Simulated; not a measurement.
`[SiH3][SiH]([SiH3])[SiH3]`. The species carries charge 0 and has multiplicity 1.

```xyz
14

Si    0.330   -2.041    0.773
Si   -0.241    0.218    0.590
Si   -1.876    0.481   -1.059
Si    1.655    1.461    0.021
H     1.376   -2.240    1.812
H    -0.860   -2.860    1.130
H     0.860   -2.517   -0.533
H    -0.776    0.702    1.898
H    -1.339   -0.002   -2.360
H    -2.256    1.913   -1.205
H    -3.095   -0.305   -0.727
H     1.319    2.904   -0.122
H     2.190    0.968   -1.277
H     2.713    1.317    1.057
```

Q: What are the harmonic wavenumbers in cm⁻¹ at PBE0-D4/def2-TZVP (finite differences of forces, unscaled)? (Best estimate.)

A: the program gave: 77, 83, 84, 95, 95, 105, 351, 419, 420, 450, 450, 457, 566, 568, 568, 697, 697, 860, 860, 900, 932, 936, 936, 939, 939, 942, 2189, 2209, 2209, 2214, 2221, 2222, 2222, 2224, 2224, 2227.

Q: Is this a minimum?

A: Yes, all 36 modes are real.

Q: Give the ideal-gas thermochemistry at 298.15 K and 1 bar (rigid rotor, harmonic oscillator; point group C3v, symmetry number 3).

A: Zero-point energy 218.8 kJ/mol; H(298) − E = 248.4 kJ/mol; entropy 408.9 J/(mol·K), of which translation 168.8, rotation 111.6, vibration 128.5; G(298) − E = 126.5 kJ/mol. Modes under 100 cm⁻¹ are hindered rotations or soft bends, so the harmonic entropy is rough.

Q: And at 400, 500, 600, 800 and 1000 K?

A: 
```csv
T (K),H − E (kJ/mol),S (J/mol/K),G − E (kJ/mol)
400,265.9,459.3,82.2
500,285.7,503.3,34.0
600,307.4,542.9,-18.3
800,355.5,611.8,-134.0
1000,408.3,670.6,-262.4
```

Wall times of runs on this molecule (14 atoms): PBE0-D4/def2-TZVP relaxation, 24 s; PBE0-D4/def2-TZVP vibrational analysis, 4 min. They ran on 4 threads of Arm Neoverse V2. The hosts were shared, and the program was a development build.
